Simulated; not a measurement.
## A rate constant, worked out

An elementary step of BNH₅ClO₂, closed shell (BNH₅ClO₂ ([NH3][B]([OH])([OH])[Cl]) → BNH₅O₂ ([NH3][B]([OH])[OH]) + Cl; B–Cl broken or loosened, none formed or tightened). The start structure is the reactant molecule, and the electronic barrier above it is 0.641 eV by CCSD(T) at an estimated basis limit (MP2 extrapolated from triple and quadruple zeta, plus CCSD(T) − MP2 in triple zeta). Basis: def2-TZVPP and def2-QZVPP; cores frozen in the correlated methods. Extrapolation: Hartree–Fock as exp(−7.88 √X), correlation as X^−2.97. Harmonic wavenumbers at PBE0-D4/def2-TZVP, in cm⁻¹:

Start: 150, 201, 252, 282, 333, 356, 374, 453, 540, 663, 843, 862, 958, 1065, 1139, 1287, 1324, 1634, 1645, 3477, 3594, 3611, 3920, 3922.

Saddle: 217i, 146, 254, 279, 347, 367, 441, 471, 581, 725, 888, 942, 1004, 1038, 1235, 1313, 1526, 1584, 1595, 2548, 3514, 3604, 3773, 3885.

Problem. Work out the transition-state-theory rate constant at 600 K from these numbers alone (harmonic vibrations; rotation, path degeneracy and anharmonicity left out), and the Wigner tunnelling factor. Use 1 cm⁻¹ = 1.2398 × 10⁻⁴ eV and k_B = 8.617 × 10⁻⁵ eV/K.

Solution. Zero-point energies, half the sums: start 32885/2 cm⁻¹ = 2.0386 eV; saddle, real modes only, 32060/2 cm⁻¹ = 1.9875 eV.
Barrier with zero-point energy: 0.641 + 1.9875 − 2.0386 = 0.5899 eV.
k_BT = 0.05170 eV, so the barrier is 11.41 k_BT.
Vibrational partition functions from the zero-point level, ln q = −Σ ln(1 − exp(−hν/k_BT)): start 6.957, saddle 5.714.
k = (k_BT/h) exp(ln q‡ − ln q) exp(−E0/k_BT), with log₁₀(k_BT/h in s⁻¹) = 13.10: log₁₀ k = 13.10 + (-1.243 − 11.41)/2.3026 = 7.60, so k ≈ 4 × 10^(7) s⁻¹.
Wigner factor: 1 + (hν‡/k_BT)²/24 = 1 + (0.52)²/24 = 1.01. A change of 1 kcal/mol (0.043 eV) in the barrier would change k by a factor of 2.3 at this temperature.

T1 diagnostic: at most 0.013.

Labels in which every atom is bracketed show which atoms are joined, not bond orders.

For scale, one of the runs: CCSD(T)/def2-TZVPP, 236 basis functions, launched by `dft run in.yaml --threads 4 --pin off --events-out ev --progress --plain --max-ram 9574MiB`. Hardware: 4 CPU threads of an Arm Neoverse V1, shared host. Wall time 2.3 min; peak host memory 4.6 GiB.
